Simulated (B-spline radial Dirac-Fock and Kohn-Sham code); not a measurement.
## X-ray scattering factor of Sg³⁰⁺

System: the Sg³⁰⁺ ion in the configuration [Xe] 4f14 5d8 (predicted ground configuration).

Input of the calculation (task.json; shells as n, l, electrons):

```json
{"items": [{
  "Z": 106,
  "q": 30,
  "cfg": [[1, 0, 2], [2, 0, 2], [2, 1, 6], [3, 0, 2], [3, 1, 6], [3, 2, 10], [4, 0, 2], [4, 1, 6], [4, 2, 10], [4, 3, 14], [5, 0, 2], [5, 1, 6], [5, 2, 8]],
  "A": 269,
  "rrms": 5.9666,
  "do": ["scatter"],
  "s": [0.0, 0.05, 0.1, 0.15, 0.2, 0.25, 0.3, 0.35, 0.4, 0.45, 0.5, 0.6, 0.7, 0.8, 0.9, 1.0, 1.1, 1.2, 1.4, 1.6, 1.8, 2.0, 2.5, 3.0, 3.5, 4.0, 5.0, 6.0],
  "pz": [0, 0.1, 0.15, 0.21, 0.31, 0.45, 0.65, 0.95, 1.4, 2.0, 2.9, 4.3, 6.2, 9.0, 13.0, 19.0, 28.0, 40.0, 59.0, 86.0, 120.0],
  "hv_scatter": [1000, 5000, 10000, 17479.3, 20000, 30000, 100000, 500000]
}]}
```

Launch: `python xray_run.py task.json out`

Calculated with a radial atomic solver, using Dirac-Fock orbitals of the configuration average with a finite nucleus. f₀ is the Fourier transform of the spherical electron density, S the Waller-Hartree incoherent function, and s = sin θ/λ. The electron scattering factor follows from the Mott-Bethe formula f_e = 0.023934 Å⁻¹·(Z − f₀)/s².

| s (Å⁻¹) | f₀ | S | f_e (Å) |
| --- | --- | --- | --- |
| 0 | 76.000 | 0.000 | – |
| 0.05 | 75.838 | 0.132 | 288.758 |
| 0.1 | 75.356 | 0.520 | 73.343 |
| 0.15 | 74.566 | 1.147 | 33.437 |
| 0.2 | 73.486 | 1.985 | 19.455 |
| 0.25 | 72.142 | 2.999 | 12.966 |
| 0.3 | 70.564 | 4.150 | 9.423 |
| 0.35 | 68.787 | 5.401 | 7.271 |
| 0.4 | 66.846 | 6.717 | 5.857 |
| 0.45 | 64.779 | 8.068 | 4.872 |
| 0.5 | 62.625 | 9.430 | 4.153 |
| 0.6 | 58.194 | 12.131 | 3.178 |
| 0.7 | 53.802 | 14.754 | 2.550 |
| 0.8 | 49.636 | 17.290 | 2.108 |
| 0.9 | 45.813 | 19.743 | 1.778 |
| 1 | 42.382 | 22.111 | 1.523 |
| 1.1 | 39.343 | 24.380 | 1.318 |
| 1.2 | 36.659 | 26.527 | 1.153 |
| 1.4 | 32.142 | 30.396 | 0.902 |
| 1.6 | 28.424 | 33.704 | 0.725 |
| 1.8 | 25.238 | 36.569 | 0.597 |
| 2 | 22.482 | 39.132 | 0.500 |
| 2.5 | 17.379 | 44.767 | 0.339 |
| 3 | 14.440 | 49.632 | 0.243 |
| 3.5 | 12.658 | 53.730 | 0.182 |
| 4 | 11.224 | 56.999 | 0.142 |
| 5 | 8.585 | 61.557 | 0.093 |
| 6 | 6.615 | 64.615 | 0.066 |

f₀ starts at the number of electrons, 76, and has fallen to half at s ≈ 1.15 Å⁻¹. The sum of ⟨r²⟩ over the electrons is 8.807 bohr². For an ion f_e diverges as s goes to zero, because of the net charge.
